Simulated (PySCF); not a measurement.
**Magnetisability: `InChI=1S/C5H14Si2/c1-4-2-5(3-4)7-6/h4-5H,2-3,7H2,1,6H3/t4-,5-`**

Cartesian coordinates in Å; atom numbers follow the order of the lines, from 1:
```xyz
21

C    -2.8548    0.4028   -1.0354
C    -1.5754    0.4662   -0.2212
C    -1.2606   -0.7445    0.6717
C     0.1802   -0.7498    0.1295
Si    1.4825   -0.0523    1.3282
Si    3.5312    0.1409    0.2810
C    -0.2557    0.2312   -0.9744
H    -3.7240    0.4334   -0.3809
H    -2.9122    1.2440   -1.7238
H    -2.8929   -0.5190   -1.6129
H    -1.5472    1.3975    0.3488
H    -1.3729   -0.5898    1.7438
H    -1.8285   -1.6293    0.3849
H     0.4977   -1.7230   -0.2536
H     1.4873   -0.9455    2.4989
H     0.9744    1.2364    1.8280
H     3.8426   -1.0049   -0.5797
H     4.6214    0.2361    1.2540
H     3.6365    1.3300   -0.5707
H    -0.4106   -0.2528   -1.9382
H     0.3722    1.1092   -1.1267
```

Computed with GIAO OPBE/MINI magnetisability, rotational g tensor and spin-rotation constants, non-relativistic, gas phase in PySCF 2.14.0. Geometry: GFN2-xTB.

**Question.** What are the magnetisability and the molar susceptibility?

**Answer.** Isotropic -1962 × 10⁻³⁰ J/T², or -118.2 × 10⁻⁶ cm³/mol; principal values -2092, -2000, -1795 × 10⁻³⁰ J/T², anisotropy 263 × 10⁻³⁰ J/T² (root of half the summed squared differences of the principal values). The susceptibility is in cgs units.

**Question.** Split it along the inertial axes a, b, c into diamagnetic and paramagnetic parts about the centre of mass, with the quadrupole moment.

**Answer.** 
| axis | χ (10⁻⁶ cm³/mol) | diamagnetic (10⁻⁶ cm³/mol) | paramagnetic (10⁻⁶ cm³/mol) | summed x² of all electrons (Å²) | quadrupole Θ (D Å) |
| --- | --- | --- | --- | --- | --- |
| a | -124.7 | -458.9 | 334.2 | 383.4 | -2.82 |
| b | -119.9 | -1786.2 | 1666.3 | 70.5 | -0.53 |
| c | -109.9 | -1925.5 | 1815.6 | 37.7 | +3.35 |

Anisotropies 2χaa − χbb − χcc = -19.5 and 2χbb − χaa − χcc = -5.3 × 10⁻⁶ cm³/mol. Θ is traceless in Buckingham's convention.

**Question.** And the rotational g tensor?

**Answer.** 
```tsv
axis	rotational constant (GHz)	g	nuclear part	electronic part
a	4.4664	-0.0234	0.6779	-0.7013
b	0.7610	-0.0062	0.5896	-0.5957
c	0.7018	-0.0097	0.5888	-0.5986
```
Asymmetric top; isotopes 12C, 1H, 28Si; no vibrational averaging.

Cost: the PySCF run behind this (21 atoms in its input) needed 13 s of wall time on one thread of Arm Neoverse V2, with a peak memory of 0.43 GiB. The host was shared, so the time is rough.
